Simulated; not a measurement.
Reactions of CH5ClSeSi (`C[SiH](Cl)[SeH]`).

Gas-phase electronic energies from the program, PBE0-D4/def2-TZVP geometries. CBS: MP2 limit from def2 TZ/QZ plus the TZ coupled-cluster correction, frozen cores. This one scheme is used for every species. Double bonds are as drawn, so ΔE can hold a change between cis and trans. Functionals use def2-TZVPP. Open shells (•) are unrestricted, without spin–orbit coupling. For Br, Se outer-core shells are correlated without core-valence functions, which leaves a few kJ/mol of doubt a bond. Scalar relativity is left out up to krypton. One conformer a species, not always the lowest.

| reaction | PBE-D4 (kJ/mol) | PBE0-D4 (kJ/mol) | B2PLYP (kJ/mol) | ωB97X-V (kJ/mol) | CCSD(T)/CBS(def2) (kJ/mol) |
| --- | --- | --- | --- | --- | --- |
| `C[SiH](Cl)[SeH]` + H₂ → H₂Se + `C[SiH2]Cl` | 53 | 50 | 40 | 42 | 50 |
| `C[SiH](Cl)[SeH]` → `[SeH]`• + `C[SiH]Cl`• | 347 | 347 | 337 | 354 | 364 |
| `C[SiH](Cl)[SeH]` + `N=C(O)[SiH3]` → `N=C(O)[SiH2][SeH]` + `C[SiH2]Cl` | 21 | 20 | 18 | 19 | 20 |
| `C[SiH](Cl)[SeH]` + HBr → `C[SiH](Cl)Br` + H₂Se | -29 | -31 | -35 | -35 | -33 |
| `C[SiH](Cl)[SeH]` + H₂S → `C[SiH](S)Cl` + H₂Se | 2 | 2 | 2 | 1 | 5 |
| `C[SiH](Cl)[SeH]` → `[CH3]`• + `Cl[SiH][SeH]`• | 374 | 378 | 373 | 397 | 395 |
| `C[SiH](Cl)[SeH]` + `C/C=N\[SiH3]` → `Cl[SiH2][SeH]` + `C/C=N\[SiH2]C` | 12 | 12 | 10 | 11 | 11 |
| `C[SiH](Cl)[SeH]` + H₂S → `C[SiH](S)[SeH]` + HCl | 36 | 38 | 43 | 42 | 40 |
| `C[SiH](Cl)[SeH]` + `S[SiH2]Cl` → `C[SiH](Cl)S[SiH2]Cl` + H₂Se | -6 | -6 | -2 | -6 | -5 |
| `C[SiH](Cl)[SeH]` → `[CH2]` (triplet) + `Cl[SiH2][SeH]` | 501 | 492 | 482 | 502 | 494 |

Largest T1 diagnostic: 0.014, for `N=C(O)[SiH3]`.

Wall times of runs on species here (2 to 14 atoms): PBE-D4/def2-TZVPP single point (22 runs), 0.1 to 3.4 s each on 2 to 4 threads, plus one NVIDIA H100 GPU for one of the runs; PBE0-D4/def2-TZVP vibrational analysis (19 runs), 0.15 s to 3.8 min each on 2 to 4 threads. They ran on various AMD EPYC, Arm Neoverse and Intel Xeon processors (where recorded). Some hosts and some GPUs were shared with other jobs. The program was a development build.
